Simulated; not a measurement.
The input (input.yaml):

```yaml
crystal:
  periodic: [false, false, false]
  atoms:
    - { symbol: W, position_ang: [-0.540735, 0.139715, 0.246593] }
    - { symbol: H, position_ang: [-0.340905, 0.175792, 1.954163] }
    - { symbol: H, position_ang: [0.611957, -0.950762, 0.832307] }
    - { symbol: H, position_ang: [-0.041452, 1.496618, -0.65254] }
    - { symbol: O, position_ang: [-2.357498, -0.142117, -0.126794] }
    - { symbol: H, position_ang: [-2.835671, -0.87411, -0.539855] }
    - { symbol: H, position_ang: [-0.411976, -1.336127, -0.504566] }
    - { symbol: H, position_ang: [0.78222, -0.099748, -0.776539] }
    - { symbol: O, position_ang: [1.651169, 1.750861, 1.787168] }
    - { symbol: Si, position_ang: [3.294421, 1.390809, 1.669793] }
    - { symbol: H, position_ang: [3.526746, -0.059874, 1.417376] }
    - { symbol: H, position_ang: [3.810941, 2.20434, 0.539662] }
    - { symbol: H, position_ang: [3.991399, 1.77816, 2.934444] }
    - { symbol: H, position_ang: [1.121787, 1.228644, 2.43369] }
basis:
  gaussian: { orbitals: def2-SVP }
hamiltonian:
  xc: b3lyp
  dispersion: d4
relax:
  f_tol: 0.03
  max_steps: 50
```

Launched with:

```bash
$ dft run input.yaml --threads 4 --pin off --max-ram 5120MiB --backend cpu --events-out ev --progress --plain --runs-dir out
```

Hardware: 4 threads of Arm Neoverse V2 (shared host).

Problem. Roughly how long does this run take, and how much memory?

Solution. 49 s, with a peak of 0.31 GiB, for 17 ionic steps.
